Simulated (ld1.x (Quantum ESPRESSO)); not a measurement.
# Building the PAW potential for Zr (LDA (PZ), scalar-relativistic).

ld1.x (Quantum ESPRESSO) 7.5 input, shortened:

```
&input
   title='Zr', zed=40., rel=1, dft='PZ', iswitch=3,
   config='[Kr] 4d2.5 5s1.5 5p0'
 /
 &inputp
   pseudotype=3, lpaw=.true., tm=.true., lloc=-1, rcloc=2.00,
   nlcc=.true., new_core_ps=.true., rcore=1.30,
   which_augfun='BG', rmatch_augfun=1.55
 /
6
4S  1  0   2.00   0.00  1.55  1.65  0.0
5S  2  0   1.50   0.00  1.55  1.65  0.0
4P  2  1   6.00   0.00  2.00  2.15  0.0
5P  3  1   0.00   0.00  2.00  2.15  0.0
4D  3  2   2.50   0.00  1.55  1.90  0.0
4D  3  2   0.00   1.10  1.55  1.90  0.0
 &test
   configts(1)='4s2 4p6 4d2.5 5s1.5 5p0'
 /
```

All-electron outer shells of the reference configuration (LDA (PZ), scalar-relativistic, ld1.x):

```csv
shell,level (eV),outermost node (bohr),outermost maximum (bohr)
3p,-316.05,0.18,0.40
3d,-173.75,–,0.35
4s,-53.41,0.55,1.08
4p,-31.46,0.56,1.17
5s,-4.29,1.47,3.15
4d,-3.06,0.58,1.63
5p,-1.40,1.71,4.26
```

Q: Is a potential produced?

A: No. ld1.x (Quantum ESPRESSO) 7.5 stopped with "new_paw_hamiltonian: negative rho": the spherical valence density built from the smooth waves and the augmentation charge turned negative at some radius.

Cost: the calculation behind this lasted 0.28 s of wall time on one thread (processor not recorded).
